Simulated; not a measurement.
Method: PBE0-D3(BJ)/def2-TZVP. No frequencies were computed at this level; a stability line speaks of the orbitals, not of the geometry.

Input:
```yaml
crystal:
  periodic: [false, false, false]
  atoms:
    - { symbol: B, position_ang: [-0.825597, 0.010632, 0.005072] }
    - { symbol: Si, position_ang: [0.876211, -0.597257, -0.534157] }
    - { symbol: Cl, position_ang: [2.659102, 0.183058, 0.176657] }
    - { symbol: H, position_ang: [-0.915123, 0.879956, 0.788592] }
    - { symbol: H, position_ang: [-1.794593, -0.476389, -0.436164] }
basis:
  gaussian: { orbitals: def2-tzvp }
hamiltonian:
  xc: pbe0
  dispersion: d3bj
relax:
  max_steps: 150
magnetization:
  spin_polarized: true
  initial_magnetization: 2
```

Output:

```
Functional definition: PBE0
793 factors; their error is unknown
mean field evaluation 1: about -21095.8988 eV, gradient 2.3e1 eV
mean field evaluation 2: about -21093.1182 eV, gradient 2.8e1 eV
mean field evaluation 4: about -21099.8047 eV, gradient 1.5e0 eV
mean field evaluation 8: about -21099.8180 eV, gradient 9.2e-2 eV
mean field evaluation 16: about -21099.8869 eV, gradient 3.2e-4 eV
mean field -21099.88688595 eV, -775.4065410418 hartree, gradient 3.4e-5 eV, S^2 2.004403; 0 other end points of the search recorded, 0 dependent functions left out
reference -21099.88691654 eV, -775.4065421657 hartree; 20, 18 occupied and 97, 99 virtual orbitals, 793 factors
relax step   1: F+E_penalty+E_count = -21099.98035987 eV  Δ(F+E_penalty+E_count) = +0.000e0 eV  max|allowed force component| = 9.793e-1 eV/Å  Δτ_max = 0.0000 Å  (31 SCF iters, accepted)
these checks for a lower state are left out or cut short: starts, cluster_reference, orbital_swaps, neighbouring_geometries, increment
793 factors; their error is unknown
mean field -21099.92590783 eV, -775.4079750694 hartree, gradient 1.7e-5 eV, S^2 2.004525; 0 other end points of the search recorded, 0 dependent functions left out
reference -21099.92593848 eV, -775.4079761958 hartree; 20, 18 occupied and 97, 99 virtual orbitals, 793 factors
relax step   2: F+E_penalty+E_count = -21100.01986218 eV  Δ(F+E_penalty+E_count) = -3.950e-2 eV  max|allowed force component| = 4.017e-1 eV/Å  Δτ_max = 0.0415 Å  (35 SCF iters, accepted)
these checks for a lower state are left out or cut short: starts, cluster_reference, orbital_swaps, neighbouring_geometries, increment
793 factors; their error is unknown
mean field evaluation 32: about -21099.9345 eV, gradient 1.8e-5 eV
mean field -21099.93450742 eV, -775.4082910985 hartree, gradient 1.8e-5 eV, S^2 2.004641; 0 other end points of the search recorded, 0 dependent functions left out
reference -21099.93453818 eV, -775.4082922289 hartree; 20, 18 occupied and 97, 99 virtual orbitals, 793 factors
relax step   3: F+E_penalty+E_count = -21100.02832980 eV  Δ(F+E_penalty+E_count) = -8.468e-3 eV  max|allowed force component| = 3.712e-2 eV/Å  Δτ_max = 0.0201 Å  (35 SCF iters, accepted)
these checks for a lower state are left out or cut short: starts, cluster_reference, orbital_swaps, neighbouring_geometries, increment
793 factors; their error is unknown
mean field -21099.93466962 eV, -775.4082970593 hartree, gradient 1.4e-5 eV, S^2 2.004667; 0 other end points of the search recorded, 0 dependent functions left out
reference -21099.93470037 eV, -775.4082981892 hartree; 20, 18 occupied and 97, 99 virtual orbitals, 793 factors
relax step   4: F+E_penalty+E_count = -21100.02866102 eV  Δ(F+E_penalty+E_count) = -3.312e-4 eV  max|allowed force component| = 4.369e-2 eV/Å  Δτ_max = 0.0135 Å  (35 SCF iters, accepted)
these checks for a lower state are left out or cut short: starts, cluster_reference, orbital_swaps, neighbouring_geometries, increment
793 factors; their error is unknown
mean field -21099.93488470 eV, -775.4083049633 hartree, gradient 1.3e-5 eV, S^2 2.004672; 0 other end points of the search recorded, 0 dependent functions left out
reference -21099.93491544 eV, -775.4083060929 hartree; 20, 18 occupied and 97, 99 virtual orbitals, 793 factors
relax step   5: F+E_penalty+E_count = -21100.02892841 eV  Δ(F+E_penalty+E_count) = -2.674e-4 eV  max|allowed force component| = 1.545e-2 eV/Å  Δτ_max = 0.0054 Å  (34 SCF iters, accepted)
these checks for a lower state are left out or cut short: starts, cluster_reference, orbital_swaps, neighbouring_geometries, increment
793 factors; their error is unknown
mean field -21099.93492515 eV, -775.4083064496 hartree, gradient 2.2e-5 eV, S^2 2.004676; 0 other end points of the search recorded, 0 dependent functions left out
reference -21099.93495588 eV, -775.4083075790 hartree; 20, 18 occupied and 97, 99 virtual orbitals, 793 factors
relax step   6: F+E_penalty+E_count = -21100.02900198 eV  Δ(F+E_penalty+E_count) = -7.357e-5 eV  max|allowed force component| = 1.013e-2 eV/Å  Δτ_max = 0.0056 Å  (28 SCF iters, accepted)
these checks for a lower state are left out or cut short: starts, cluster_reference, orbital_swaps, neighbouring_geometries, increment
793 factors; their error is unknown
mean field -21099.93491332 eV, -775.4083060149 hartree, gradient 1.5e-5 eV, S^2 2.004680; 0 other end points of the search recorded, 0 dependent functions left out
reference -21099.93494405 eV, -775.4083071441 hartree; 20, 18 occupied and 97, 99 virtual orbitals, 793 factors
relax step   7: F+E_penalty+E_count = -21100.02901771 eV  Δ(F+E_penalty+E_count) = -1.572e-5 eV  max|allowed force component| = 3.563e-3 eV/Å  Δτ_max = 0.0034 Å  (27 SCF iters, accepted)
793 factors; their error is unknown
mean field evaluation 64: about -21099.7832 eV, gradient 3.5e0 eV
mean field -21099.93491332 eV, -775.4083060149 hartree, gradient 1.7e-5 eV, S^2 2.004680; 1 other end points of the search recorded, 0 dependent functions left out
reference -21099.93494405 eV, -775.4083071441 hartree; 20, 18 occupied and 97, 99 virtual orbitals, 793 factors
Total energy: -21100.02904843 eV, -775.4117654166 hartree
Atom 0 at    -0.841438     0.014346     0.008927 Å, force     0.002194    -0.003563    -0.000840 eV/Å
Atom 1 at     0.893445    -0.629520    -0.563070 Å, force     0.001016     0.001286     0.000696 eV/Å
Atom 2 at     2.603055     0.209149     0.199771 Å, force    -0.001335    -0.000594    -0.000580 eV/Å
Atom 3 at    -0.842073     0.901540     0.808217 Å, force    -0.000091     0.002592     0.001448 eV/Å
Atom 4 at    -1.812990    -0.495514    -0.453845 Å, force    -0.001783     0.000279    -0.000725 eV/Å
Dipole moment:     0.021192    -0.112765    -0.101483 e Å
```

Cost: around 28 core-seconds (rough).
